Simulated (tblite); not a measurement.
Species: C2H8N2O2Si2.
Geometry (GFN2-xTB, Å), atoms numbered from 1 in this order:
```xyz
16
C2H8N2O2Si2 angstrom
O      3.7070    0.4792   -0.9622
C      2.6001    0.7813   -0.5943
Si     1.1452   -0.4569   -0.5171
N     -0.2073    0.2067   -1.3279
C     -1.5218   -0.0340   -0.7556
Si    -1.2897   -0.4810    1.0848
O     -1.9313    0.5527    2.1596
N      0.4382   -0.4656    1.0629
H      2.4102    1.8304   -0.2756
H      1.6169   -1.7881   -0.9191
H     -0.2213    0.3437   -2.3267
H     -2.0287   -0.8499   -1.2817
H     -2.1409    0.8575   -0.8966
H     -1.8978   -1.7425    1.4784
H     -1.6630    1.4689    2.1806
H      0.9766   -0.6936    1.8792
```

Level: GFN2-xTB in tblite, geometry and Hessian alike; calculated harmonic values, unscaled, isolated species. The method is semi-empirical: single wavenumbers can be off by several per cent or more. Modes of hydrogen on silicon can be 10 to 20 % off. One conformer, not necessarily the lowest.

Harmonic wavenumbers (cm⁻¹): 43.7, 52.6, 97.5, 138.0, 182.6, 204.9, 234.1, 286.6, 295.7, 377.1, 405.5, 432.8, 507.9, 585.1, 604.1, 659.9, 677.8, 699.4, 719.5, 729.4, 782.9, 801.7, 827.0, 866.3, 907.8, 933.7, 1125.3, 1134.9, 1170.5, 1193.0, 1354.0, 1359.8, 1496.7, 1757.3, 2206.3, 2330.2, 2676.6, 2892.9, 2932.4, 3447.2, 3515.5, 3645.5.

A = 3231, B = 814.3, C = 729.5 MHz; mass 148.012 u (most abundant isotopes); point group C1, symmetry number 1.

Task: What is the zero-point energy?

Result: Half the sum of the wavenumbers: 23646 cm⁻¹ = 67.61 kcal/mol.

Task: Entropy at 500 K, 1 bar (ideal gas, RRHO, classical rotation)?

Result: Translation 43.48, rotation 31.05, vibration 53.59: S = 128.1 cal/(mol K).

Task: And Cp and H(500 K) − H(0)?

Result: Cp = 55.98 cal/(mol K), of which vibrations give 48.03 (their classical limit is 42 R = 83.5); H(500 K) − H(0) = 17.41 kcal/mol without the zero-point energy, 13.44 from vibrations.

Task: Blend soft modes into free rotors: weight 1/[1 + (100 cm⁻¹/ν̃)⁴] for the oscillator and the rest for a rotor with moment μB/(μ + B), μ = h/(8π²ν), B = 10⁻⁴⁴ kg m². What vibrational entropy results?

Result: 49.30 cal/(mol K) in place of 53.59, which changes −T·S at 500 K by +2.15 kcal/mol.

Task: How do the functions run with temperature in this model?

Result: 
```json
{"T (K)": "100", "S (cal/(mol K))": "71.4", "Cp (cal/(mol K))": "19.8", "H − H(0) (kcal/mol)": "1.36", "G − H(0) (kcal/mol)": "-5.78", "ln q(vib)": "2.03"}
{"T (K)": "200", "S (cal/(mol K))": "88.6", "Cp (cal/(mol K))": "31.1", "H − H(0) (kcal/mol)": "3.91", "G − H(0) (kcal/mol)": "-13.82", "ln q(vib)": "4.93"}
{"T (K)": "300", "S (cal/(mol K))": "103.2", "Cp (cal/(mol K))": "41.4", "H − H(0) (kcal/mol)": "7.54", "G − H(0) (kcal/mol)": "-23.42", "ln q(vib)": "7.83"}
{"T (K)": "800", "S (cal/(mol K))": "157.3", "Cp (cal/(mol K))": "68.1", "H − H(0) (kcal/mol)": "36.21", "G − H(0) (kcal/mol)": "-89.67", "ln q(vib)": "21.02"}
{"T (K)": "1000", "S (cal/(mol K))": "173.1", "Cp (cal/(mol K))": "73.1", "H − H(0) (kcal/mol)": "50.35", "G − H(0) (kcal/mol)": "-122.75", "ln q(vib)": "25.49"}
```

q(vib) and H(0) count from the zero-point level.

Task: Which modes carry the vibrational entropy at 500 K?

Result: 43.7 cm⁻¹: 6.11; 52.6 cm⁻¹: 5.74; 97.5 cm⁻¹: 4.52; 138.0 cm⁻¹: 3.84; 182.6 cm⁻¹: 3.29; 204.9 cm⁻¹: 3.07 cal/(mol K); the other 36 give 27.03 together.

Hindered rotation and anharmonicity are outside this model. Other conformers, if any are populated, would add a mixing term that is left out. The structure is chiral; the term R ln 2 for an equal mix with its mirror image is left out.

Time and hardware: the GFN2-xTB harmonic vibrations run behind this (16 atoms in its input) needed 0.72 s of wall time on one thread of Arm Neoverse V1, with a peak memory of 0.18 GiB. The host was shared with other jobs, which can slow a run.
